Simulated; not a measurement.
```yaml
crystal:
  periodic: [false, false, false]
  atoms:
    - {symbol: F, position_ang: [1.802115, -1.734521, -1.052759]}
    - {symbol: C, position_ang: [0.925315, -0.889845, -0.537254]}
    - {symbol: C, position_ang: [-0.017725, -0.286370, -1.353575]}
    - {symbol: F, position_ang: [-0.040637, -0.555316, -2.647840]}
    - {symbol: C, position_ang: [-0.936610, 0.598858, -0.813460]}
    - {symbol: F, position_ang: [-1.836504, 1.174827, -1.592191]}
    - {symbol: C, position_ang: [-0.912489, 0.880641, 0.542976]}
    - {symbol: F, position_ang: [-1.789423, 1.725340, 1.058190]}
    - {symbol: C, position_ang: [0.030493, 0.277158, 1.359248]}
    - {symbol: F, position_ang: [0.053614, 0.545962, 2.653548]}
    - {symbol: C, position_ang: [0.949436, -0.608106, 0.819125]}
    - {symbol: F, position_ang: [1.849215, -1.183928, 1.598091]}
basis:
  gaussian: {orbitals: def2-mTZVPP}
hamiltonian: {xc: {name: HF}}
correlation: {method: mp2, frozen_orbitals: {F: 9}}
```

```sh
$ dft run in.yaml --threads 2 --pin off --events-out ev --progress --plain --max-ram 22528MiB --backend cpu
```

Shortened log:

```
Functional definition: HF
Error: "frozen_orbitals" has no count for C
```

Task: What is wrong with this run?

Result: Frozen orbitals are typed for one element alone, and the program wants a count for each. The program refused the input.
